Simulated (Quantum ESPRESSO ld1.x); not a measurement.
Values are calculated unless marked as measured or tabulated.
Pa V, 87 electrons, occupied as [Xe] 4f14 5d10 5f1 6s1.75 6p6 7s0.25 (fractional occupations, a model configuration).

Level of theory: non-relativistic Kohn-Sham, PBE, spin-unpolarised, spherical densities, point nucleus; relativity is left out, which matters for an element this heavy (ld1.x of Quantum ESPRESSO 7.5).

Energy parts (hartree):
total: -25008.129
kinetic: 25003.110
electron-nucleus: -59198.672
Hartree: 9613.500
exchange-correlation: -426.068

Orbitals (lengths in bohr, moments of r in powers of bohr; r(90%) holds 90 % of the orbital's charge):
| orbital | occ. | eigenvalue (hartree) | r(90%) |
|---|---|---|---|
| 1s | 2 | -3610.00 | 0.0295 |
| 2s | 2 | -625.654 | 0.107 |
| 2p | 6 | -605.090 | 0.0946 |
| 3s | 2 | -158.033 | 0.252 |
| 3p | 6 | -148.008 | 0.244 |
| 3d | 10 | -129.284 | 0.220 |
| 4s | 2 | -40.6068 | 0.528 |
| 4p | 6 | -36.0044 | 0.533 |
| 4d | 10 | -27.4339 | 0.542 |
| 4f | 14 | -15.5899 | 0.550 |
| 5s | 2 | -9.94338 | 1.08 |
| 5p | 6 | -8.18060 | 1.14 |
| 5d | 10 | -5.11189 | 1.30 |
| 5f | 1 | -1.69202 | 1.95 |
| 6s | 1.75 | -2.59079 | 2.33 |
| 6p | 6 | -2.06543 | 2.57 |
| 7s | 0.25 | -1.01324 | 4.71 |

The highest occupied level is 7s at -27.572 eV. The density falls to 0.001 e/bohr^3 at r = 3.75 bohr. Summed over all electrons, <r^2> = 52.59 bohr^2, which gives a Langevin (diamagnetic) susceptibility term of -41.6 x 10^-6 cm^3/mol.

Cost: the calculation behind this took 0.68 s of wall time on one thread of Intel Xeon at 2.6 GHz. The host was shared with other jobs, which can slow a run.
